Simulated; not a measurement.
Reaction (silylene formation by 1,1-elimination): `C[Si](O)(F)S` → CH₃OH + `F[Si]S`

Program: an electronic-structure code. Geometries: PBE0-D4/def2-TZVP. ΔE: electronic, gas phase. CBS: MP2 limit from def2 TZ/QZ plus the TZ coupled-cluster correction, frozen cores. This one scheme is used for every species. Functionals use def2-TZVPP. B3LYP here is the variant with VWN-RPA as its local correlation; programs differ in this. One conformer a species, not always the lowest.

```json
{"level": "LDA (SPW92)", "ΔE (kcal/mol)": "89.3", "difference from CCSD(T)/CBS": "1.0"}
{"level": "revPBE-D4", "ΔE (kcal/mol)": "81.4", "difference from CCSD(T)/CBS": "-6.9"}
{"level": "BLYP-D4", "ΔE (kcal/mol)": "78.7", "difference from CCSD(T)/CBS": "-9.6"}
{"level": "B97M-V", "ΔE (kcal/mol)": "88.1", "difference from CCSD(T)/CBS": "-0.2"}
{"level": "r2SCANh-D4", "ΔE (kcal/mol)": "91.9", "difference from CCSD(T)/CBS": "3.6"}
{"level": "ωB97M-V", "ΔE (kcal/mol)": "85.9", "difference from CCSD(T)/CBS": "-2.4"}
{"level": "PBE-QIDH", "ΔE (kcal/mol)": "91.8", "difference from CCSD(T)/CBS": "3.5"}
{"level": "revPBE", "ΔE (kcal/mol)": "75.2", "difference from CCSD(T)/CBS": "-13.1"}
{"level": "r2SCAN", "ΔE (kcal/mol)": "90.3", "difference from CCSD(T)/CBS": "2.0"}
{"level": "B3LYP", "ΔE (kcal/mol)": "79.7", "difference from CCSD(T)/CBS": "-8.6"}
{"level": "LC-ωPBE", "ΔE (kcal/mol)": "91.0", "difference from CCSD(T)/CBS": "2.7"}
{"level": "HF/def2-SVP", "ΔE (kcal/mol)": "80.6", "difference from CCSD(T)/CBS": "-7.7"}
{"level": "MP2/def2-SVP", "ΔE (kcal/mol)": "85.2", "difference from CCSD(T)/CBS": "-3.1"}
{"level": "HF/def2-TZVPP", "ΔE (kcal/mol)": "86.1", "difference from CCSD(T)/CBS": "-2.2"}
{"level": "SCS-MP2/def2-TZVPP", "ΔE (kcal/mol)": "88.3", "difference from CCSD(T)/CBS": "0.0"}
{"level": "CCSD/def2-TZVPP", "ΔE (kcal/mol)": "86.8", "difference from CCSD(T)/CBS": "-1.5"}
{"level": "CCSD(T)/CBS", "ΔE (kcal/mol)": "88.3", "difference from CCSD(T)/CBS": "0"}
```

Largest T1 diagnostic among the species: 0.015.

At CCSD(T), def2-SVP lies −10.0 kcal/mol from the extrapolated value and def2-TZVPP −1.6 kcal/mol. The D4 term adds +4.1 kcal/mol with B3LYP and +2.2 kcal/mol with PBE0; it sums over pairs of atoms, weighted by their polarisabilities, and B3LYP, whose exchange is more repulsive, gets the larger term. From BLYP to BHLYP (50 % exact exchange), in def2-TZVPP and without D4, ΔE moves by +13.1 kcal/mol.

CCSD(T)/CBS has its own doubt, a few kJ/mol and more with outer-core shells, so smaller differences from it don't rank the levels.

Wall-clock times of runs on species here (4 to 10 atoms): CCSD(T)/def2-SVP single point (3 runs), 0.5 to 4.2 s each; BLYP-D4/def2-TZVPP single point (3 runs), 0.76 to 2 s each; PBE-D4/def2-TZVPP single point (3 runs), 1 to 2.4 s each; B97M-V/def2-TZVPP single point (3 runs), 2.4 to 9 s each; CCSD(T)/def2-TZVPP single point (3 runs), 3.4 s to 2.5 min each; PBE0-D4/def2-TZVP vibrational analysis (3 runs), 12 s to 2.2 min each. They ran on 2 to 4 threads of AMD EPYC 7R13 or Arm Neoverse V1 (where recorded). Some hosts were shared, so the times are rough. The program was a development build.
